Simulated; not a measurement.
Isolated molecules relaxed with PBE0-D4/def2-TZVP; ΔE leaves out vibrations. CBS: MP2 limit from def2 TZ/QZ plus the TZ coupled-cluster correction, frozen cores. This one scheme is used for every species. Functionals use def2-TZVPP. Elements past krypton have def2 core potentials. For In outer-core shells are correlated without core-valence functions, which leaves a few kJ/mol of doubt a bond. One conformer a species, not always the lowest.

Consider the redistribution: `F[SiH2][InH2]` + `Cl[SiH2]B1CN1` → `[InH2][B]1CN1` + `F[SiH2][SiH2]Cl`.

```
             level  ΔE (eV)
            PBE-D4     0.17
SCS-MP2/def2-TZVPP     0.11
```

**Question.** What does CCSD(T)/CBS give? (Estimate.)

**Answer.** The calculation gave: +0.13 eV. The listed levels differ from it by 0.04, -0.02 eV.

Largest T1 diagnostic among the species: 0.015.

In def2-TZVPP, CCSD(T) changes the Hartree–Fock value by −0.06 eV (the triples alone add −0.01 eV) and MP2 changes it by −0.08 eV.

CCSD(T)/CBS has its own doubt, a few kJ/mol and more with outer-core shells, so smaller differences from it don't rank the levels.

Wall times of runs on species here (7 to 10 atoms): PBE-D4/def2-TZVPP single point (4 runs), 2 to 2.8 s each; PBE0-D4/def2-TZVP vibrational analysis (3 runs), 71 s to 2.4 min each. They ran on 2 to 4 threads of various AMD EPYC and Arm Neoverse processors (where recorded). Some hosts were shared, and the program was a development build.
